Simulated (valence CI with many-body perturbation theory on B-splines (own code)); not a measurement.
## Which ion has this spectrum?

A relativistic CI+MBPT calculation for an atom or ion with 41 electrons gives these levels (eV):

```tsv
J	Parity	E	g
5/2	even	0.000	1.26
5/2	even	36.015	1.33
7/2	even	41.691	1.17
3/2	even	42.474	1.14
11/2	even	42.898	1.10
9/2	even	45.187	1.13
5/2	even	46.904	1.13
1/2	even	48.700	1.75
7/2	even	48.923	1.07
3/2	even	57.449	0.80
5/2	even	77.141	1.33
7/2	even	81.516	1.21
11/2	even	82.252	1.09
9/2	even	82.965	1.14
```

The energies are calculated, and their last digits are not significant.

Problem. Which is it?
A. Rn45+
B. Ra47+
C. At44+
D. Fr46+

Solution. D. Fr46+, ground level (4d3/2^4 4d5/2) J=5/2.

The calculation behind this took 8.2 min (wall time) on one thread of Intel Xeon at 2.3 GHz. The host was shared with other jobs.
